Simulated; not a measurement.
The numbers below are computed, except where a source is named.
Isoelectronic series with 12 electrons, each ion in its NIST ground configuration. Level of theory: scalar-relativistic Kohn-Sham, PBEsol, spin-unpolarised, spherical densities, point nucleus (a radial shooting solver on a logarithmic mesh with Libxc functionals). Total energies (hartree) and mean radii <r> (bohr):

ion    configuration  E (hartree)      3s       2p
Mg          [Ne] 3s2   -199.84038   3.153   0.6898
Ca8+        [Ne] 3s2   -657.32651  0.9992   0.3237
Ni16+       [Ne] 3s2  -1392.24396  0.6171   0.2118
Kr24+       [Ne] 3s2  -2411.55116  0.4462   0.1571
Ru32+       [Ne] 3s2  -3725.57437  0.3480   0.1244
Te40+       [Ne] 3s2  -5348.33419  0.2839   0.1027
Nd48+       [Ne] 3s2   -7298.3543  0.2383  0.08709
Er56+       [Ne] 3s2   -9599.9244  0.2041  0.07534
Os64+       [Ne] 3s2  -12285.0714  0.1773  0.06613
Po72+       [Ne] 3s2  -15396.7464  0.1554  0.05870
U80+        [Ne] 3s2  -18994.2584  0.1372  0.05256
Fm88+       [Ne] 3s2  -23163.2539  0.1214  0.04738
Hs96+       [Ne] 3s2  -28036.0325  0.1075  0.04295

Cost: 13 timed runs behind this needed 0.06 to 0.08 s of wall time each (median 0.07 s), on one thread (processor not recorded).
